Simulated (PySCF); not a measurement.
# Structure and vertical S1–T1 gap

Computed with TDA CAM-B3LYP/def2-TZVPD excited states, vertical, gas phase in PySCF 2.14.0. Geometry: PBE0-D3(BJ)/def2-TZVP.

Each molecule in one low-energy conformer.

How does the vertical S1–T1 gap change along this series?
- COC1CC1 (H on C replaced by OCH3)
- ClCC1CC1 (H on C replaced by CH2Cl)
- OCC1CC1 (H on C replaced by CH2OH)
- N#CCC1CC1 (H on C replaced by CH2CN)
- NC(=O)C1CC1 (H on C replaced by CONH2)
- O=C(O)C1CC1 (H on C replaced by COOH)
- OB(O)C1CC1 (H on C replaced by B(OH)2)


```tsv
molecule	S1 (eV)	S1 from	f(S1)	T1 (eV)	T1 from	S1 − T1 (eV)	S0–T1 spin-orbit coupling (cm⁻¹)	S1–T1 spin-orbit coupling (cm⁻¹)
COC1CC1	6.85	HOMO→LUMO	0.014	6.73	HOMO→LUMO	0.12	7.47	0.64
ClCC1CC1	7.27	HOMO→LUMO / HOMO−1→LUMO	0.005	6.54	HOMO−1→LUMO / HOMO−1→LUMO+4	0.72	210.49	54.32
OCC1CC1	6.89	HOMO→LUMO	0.010	6.62	HOMO→LUMO	0.28	24.13	0.86
N#CCC1CC1	7.75	HOMO−3→LUMO+4 / HOMO−2→LUMO+5	0.000	6.42	HOMO−2→LUMO+4 / HOMO−3→LUMO+5	1.32	0.29	1.51
NC(=O)C1CC1	5.90	HOMO→LUMO+4	0.000	5.46	HOMO→LUMO+4	0.44	51.42	0.24
O=C(O)C1CC1	6.08	HOMO→LUMO+2	0.000	5.61	HOMO→LUMO+2	0.47	56.54	0.28
OB(O)C1CC1	7.47	HOMO→LUMO	0.000	7.35	HOMO→LUMO	0.12	5.69	0.12
```
The vertical S1–T1 gap is lowest for COC1CC1 and highest for N#CCC1CC1.

Cost: 7 timed runs behind this (inputs of 12 to 13 atoms) took 30 to 61 s of wall time each (median 46 s), on one thread of various AMD EPYC, Arm Neoverse and Intel Xeon processors. The hosts were shared with other jobs.
